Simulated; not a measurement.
Abstraction of H: C2H7NSi + CH4AsO → C2H6NSi + CH5AsO

Gas-phase species: C2H7NSi `C=CN[SiH3]`, singlet; CH4AsO `CO[AsH]`, doublet; C2H6NSi `C=C[N][SiH3]`, doublet; CH5AsO `CO[AsH2]`, singlet. A radical takes H: the energy is the difference in strength between the N–H bond broken and the As–H bond made.

Shapes, held fixed at every level: PBE0-D4/def2-TZVP. Flexible molecules stand in one conformer, not always the lowest. Programs: an electronic-structure code. The zero-point and thermal change to 298 K, harmonic and unscaled (PBE0-D4/def2-TZVP), is -13.2 kJ/mol.

```
                level                    kind  ΔH(298 K) (kJ/mol)
        HF/def2-TZVPP            Hartree–Fock               +48.1
     SPW92/def2-TZVPP                     LDA               +92.6
 r2SCAN-D4/def2-TZVPP                meta-GGA               +69.4
  BHLYP-D4/def2-TZVPP           global hybrid               +73.8
   PBE0-D4/def2-TZVPP           global hybrid               +79.6
r2SCAN0-D4/def2-TZVPP           global hybrid               +72.0
   wB97X-V/def2-TZVPP  range-separated hybrid               +77.9
    B2PLYP/def2-TZVPP           double hybrid               +82.8
```

B2PLYP/def2-TZVPP gives ΔH(298 K) = +82.8 kJ/mol; the levels span +48.1 to +92.6. The median of the levels is +75.9. No measured value is set beside it here. Spin contamination: C2H6NSi (⟨S²⟩ up to 0.94). Open shells run unrestricted. Relativity is left out for As. Outer-core shells of As are correlated, in sets that cover them unevenly.

Run times: 36 timed runs behind this (inputs of 7 to 11 atoms) took 0.95 s to 3.5 min of wall time each (median 5 s), on 2 to 4 threads of AMD EPYC 7R13 or Intel Xeon Platinum 8488C (where recorded), plus one NVIDIA H100 GPU for 3 of the runs. Some hosts and some GPUs were shared with other jobs. The program was a development build.
